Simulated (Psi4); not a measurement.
The Psi4 input:
```
memory 2 GB

molecule {
-1 1
  C    -0.60067683   -1.59992998    1.03991767
  C     0.33862796   -0.43063257    0.81747139
  C     1.73280627   -0.89550214    0.44438238
  Se   -0.38047980    0.76682517   -0.58379443
  H    -0.23341993   -2.23811967    1.84917560
  H    -0.67734157   -2.19179644    0.12915845
  H    -1.59536674   -1.24037462    1.29536292
  H     0.38319247    0.18624640    1.72176246
  H     2.15529599   -1.51701824    1.23954418
  H     1.69574969   -1.47541176   -0.47648536
  H     2.38365884   -0.03919325    0.27986375
}

set basis 3-21g

energy('wb97x-v')
print_variables()
```

### Question
Predict the nuclear repulsion energy from WB97X-V/3-21G run with Psi4.

### Answer
245.5759 Eh

### Question
Estimate the total energy that WB97X-V/3-21G returns for this input.

### Answer
-2507.837233 Ha

### Question
What is the computed number of basis functions (WB97X-V/3-21G)?

### Answer
64

A gas-phase anion may not be bound at this level; its values then depend on the basis.
